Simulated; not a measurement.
All-electron atom: Rn in [Rn]. Method: scalar-relativistic Kohn-Sham, PBE, spin-polarised, spherical densities, finite nucleus; Fermi nuclear charge, rms radius 5.6915 fm; computed with a radial shooting solver on a logarithmic mesh with Libxc functionals.

Normalised radial functions P(r) = r R(r), r in bohr:

```
   r/bohr * 6s (the largest magnitude, 0.85, reaches the edge; | marks zero)
 0.002288                             | *
 0.003076                             |  *
 0.004168                             |  *
 0.005649                             |  *
 0.007656                             |  *
  0.01038                             | *
  0.01406                             |*
  0.01906                            *|
  0.02583                          *  |
  0.03501                        *    |
  0.04744                        *    |
   0.0643                            *|
  0.08645                             |   *
   0.1172                             |      *
   0.1588                             |   *
   0.2152                        *    |
   0.2916                   *         |
   0.3953                            *|
   0.5357                             |           *
    0.726                             |           *
   0.9839                       *     |
    1.333     *                       |
    1.793  *                          |
     2.43           *                 |
    3.293                     *       |
    4.463                           * |
    6.048                             *
    8.197                             *
```

6s: eigenvalue -21.845 eV, 5 radial nodes at r = 0.0173, 0.0702, 0.181, 0.402, 0.905 bohr, <r> = 1.86 bohr, 90 % of the charge inside 2.69 bohr.

The calculation behind this took 0.27 s of wall time on one thread (processor not recorded).
